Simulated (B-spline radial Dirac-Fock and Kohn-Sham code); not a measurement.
**Compton profile of Cm⁷³⁺**

System: the Cm⁷³⁺ ion, configuration 1s2 2s2 2p6 3s2 3p6 3d5.

The run's input, task.json:

```json
{"items": [{
  "Z": 96,
  "q": 73,
  "cfg": [[1, 0, 2], [2, 0, 2], [2, 1, 6], [3, 0, 2], [3, 1, 6], [3, 2, 5]],
  "A": 247,
  "rrms": 5.8153,
  "do": ["scatter"],
  "s": [0.0, 0.07, 0.08, 0.1, 0.11, 0.13, 0.16, 0.18, 0.22, 0.26, 0.3, 0.36, 0.42, 0.5, 0.59, 0.7, 0.82, 0.97, 1.14, 1.35, 1.59, 1.88, 2.22],
  "pz": [0, 0.1, 0.2, 0.3, 0.4, 0.5, 0.6, 0.8, 1.0, 1.2, 1.4, 1.6, 1.8, 2.0, 2.5, 3.0, 4.0, 5.0, 7.0, 10.0, 15.0, 20.0, 30.0, 40.0, 60.0, 100.0],
  "hv_scatter": [2000, 5000, 8047.8, 30000, 50000, 100000, 200000, 1000000]
}]}
```

Launch: `python xray_run.py task.json out`

Level of theory: the impulse approximation on relativistic Hartree-Fock (Dirac-Fock) wave functions, averaged over the configuration; a radial atomic solver. pz is in atomic units of momentum; subshell profiles are per electron, for a selection of subshells; open shells are spread over both j values by their weights.

| pz | J total | J 2s1/2 | J 3p1/2 | J 3p3/2 | J 3d5/2 |
| --- | --- | --- | --- | --- | --- |
| 0 | 0.5517 | 0.0248 | 0.0302 | 0.0335 | 0.0222 |
| 1 | 0.5502 | 0.0247 | 0.0302 | 0.0335 | 0.0222 |
| 1.2 | 0.5495 | 0.0247 | 0.0302 | 0.0335 | 0.0222 |
| 1.4 | 0.5488 | 0.0247 | 0.0302 | 0.0335 | 0.0222 |
| 1.6 | 0.5479 | 0.0246 | 0.0302 | 0.0335 | 0.0222 |
| 1.8 | 0.5468 | 0.0246 | 0.0302 | 0.0335 | 0.0222 |
| 2 | 0.5457 | 0.0245 | 0.0302 | 0.0335 | 0.0222 |
| 2.5 | 0.5423 | 0.0244 | 0.0301 | 0.0334 | 0.0222 |
| 3 | 0.5382 | 0.0242 | 0.0301 | 0.0333 | 0.0222 |
| 4 | 0.5276 | 0.0238 | 0.0299 | 0.0330 | 0.0222 |
| 5 | 0.5141 | 0.0232 | 0.0295 | 0.0325 | 0.0222 |
| 7 | 0.4788 | 0.0219 | 0.0281 | 0.0302 | 0.0221 |
| 10 | 0.4106 | 0.0192 | 0.0238 | 0.0240 | 0.0214 |
| 15 | 0.2895 | 0.0141 | 0.0137 | 0.0115 | 0.0177 |
| 20 | 0.1973 | 0.00929 | 0.00579 | 0.00410 | 0.0122 |
| 30 | 0.1002 | 0.00317 | 0.00132 | 0.00169 | 0.00391 |
| 40 | 0.05554 | 0.00105 | 0.00120 | 0.00145 | 0.00105 |
| 60 | 0.02041 | 0.000593 | 0.000638 | 0.000470 | 8.66e-05 |
| 100 | 0.005157 | 0.000368 | 0.000100 | 3.81e-05 | 1.79e-06 |

J(0) = 0.5517. The 3p3/2 subshell gives the largest part, 24 %.

Mean momentum ⟨p⟩ by subshell (a.u.): 1s1/2 121, 2s1/2 43.3, 2p1/2 55.8, 2p3/2 43.8, 3s1/2 22.4, 3p1/2 26.4, 3p3/2 23.0, 3d3/2 27.3, 3d5/2 26.3.

Values without a named source are computed, but for edge energies of neutral atoms, which are taken from tables.
